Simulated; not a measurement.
Cm III, configuration [Rn] 5f8. Method: scalar-relativistic Kohn-Sham, PBE, spin-unpolarised, spherical densities, point nucleus; computed with a radial shooting solver on a logarithmic mesh with Libxc functionals.

Local quantities along the radius. ELF = 1/(1 + alpha^2) is the electron localisation function; alpha = (tau - tau_W)/tau_unif compares the Pauli kinetic energy density with that of the uniform gas. tau is taken from the large components.

```
   r/bohr * ELF (the largest magnitude, 1, reaches the edge; | marks zero)
0.0008136 |                                                      *
0.0009396 |                                                      *
 0.001094 |                                                      *
 0.001263 |                                                      *
 0.001459 |                                                      *
 0.001698 |                                                      *
 0.001961 |                                                      *
 0.002265 |                                                      *
 0.002637 |                                                      *
 0.003046 |                                                      *
 0.003545 |                                                      *
 0.004095 |                                                      *
 0.004729 |                                                      *
 0.005505 |                                                     *
 0.006358 |                                                     *
 0.007342 |                                                   *
 0.008548 |                                                 *
 0.009872 |                                            *
   0.0114 |                                    *
  0.01327 |                           *
  0.01533 |                    *
   0.0177 |                 *
  0.02061 |                   *
   0.0238 |                        *
  0.02749 |                               *
    0.032 |                                     *
  0.03695 |                                        *
  0.04268 |                                       *
  0.04968 |                                  *
  0.05738 |                         *
   0.0668 |                   *
  0.07714 |                    *
  0.08909 |                           *
   0.1037 |                                   *
   0.1198 |                                      *
   0.1383 |                                  *
    0.161 |                       *
    0.186 |                *
   0.2148 |                     *
   0.2501 |                                *
   0.2888 |                                      *
   0.3335 |                                     *
   0.3883 |                            *
   0.4484 |                 *
   0.5178 |                 *
   0.6029 |                            *
   0.6962 |                                  *
   0.8041 |                                *
   0.9361 |                         *
    1.081 |                     *
    1.258 |                       *
    1.453 |                           *
    1.679 |                             *
    1.954 |                           *
    2.257 |                    *
    2.606 |          *
    3.034 |   *
    3.504 |*
    4.047 *
    4.711 *
    5.441 *
```

On this mesh the ELF has minima near r = 0.018, 0.067, 0.19, 0.45, 1.1 bohr, which separate the shells, and maxima near 0.037 (0.74), 0.12 (0.70), 0.29 (0.71), 0.70 (0.64), 1.7 (0.55).

The calculation behind this took 0.23 s (wall time) on one thread (processor not recorded).
